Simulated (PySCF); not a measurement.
Which level of theory gave which numbers?

C5H9NO2.
Z-matrix (Å and degrees, PBE0-D3(BJ)/def2-SVP geometry), rows numbered from 1:
```
O 
N   1  1.2109
O   2  1.2081  1  125.35
C   2  1.5068  1  117.81  3  -177.41
C   4  1.5371  2  108.28  1    72.69
C   5  1.5249  4  104.44  2   -94.40
C   6  1.5266  5  102.65  4   -39.44
C   4  1.5376  2  111.44  1   -43.27
H   4  1.0952  2  103.55  1  -167.17
H   5  1.1022  4  107.48  2   148.63
H   5  1.1000  4  112.52  2    31.02
H   6  1.1008  5  109.69  4    77.72
H   6  1.1001  5  112.77  4  -161.86
H   7  1.0996  6  113.22  5   161.25
H   7  1.1027  6  109.67  5   -79.33
H   8  1.0991  4  110.83  2  -121.11
H   8  1.0987  4  109.02  2    -3.03
```

The closed-shell ground state was solved 3 times with PySCF (density fitting, gas phase), always in the pcSseg-1 basis (181 functions), with these functionals: KT3, PBE0 and wB97X-D.

```csv
row,total energy (Eh),HOMO (eV),LUMO (eV),dipole (D)
P,-400.5715,-8.41,-1.58,3.85
Q,-406.9919,-6.72,-2.57,3.58
R,-400.8878,-10.39,0.24,3.92
```

Question: Which functional belongs to which row?

Answer: P = PBE0, Q = KT3, R = wB97X-D. By rising HOMO–LUMO gap: KT3 (GGA) 4.15 eV; PBE0 (global hybrid, 25 % exact exchange) 6.83 eV; wB97X-D (range-separated hybrid) 10.63 eV. Total energies of different functionals aren't bounds to one another; each is stationary for its own functional.

One conformer stands for the species.

The pairwise dispersion term of wB97X-D wasn't added to the energies; at a given geometry it leaves orbitals and properties as they are.

Wall-clock times with 17 atoms in the input: PBE0/pcSseg-1 NMR shielding, 22 s; wB97X-D/pcSseg-1 NMR shielding, 29 s; KT3/pcSseg-1 NMR shielding, 37 s. They ran on one thread of Arm Neoverse V1. The times give a sense of scale, and aren't a controlled comparison. The hosts were shared, so the times are rough.
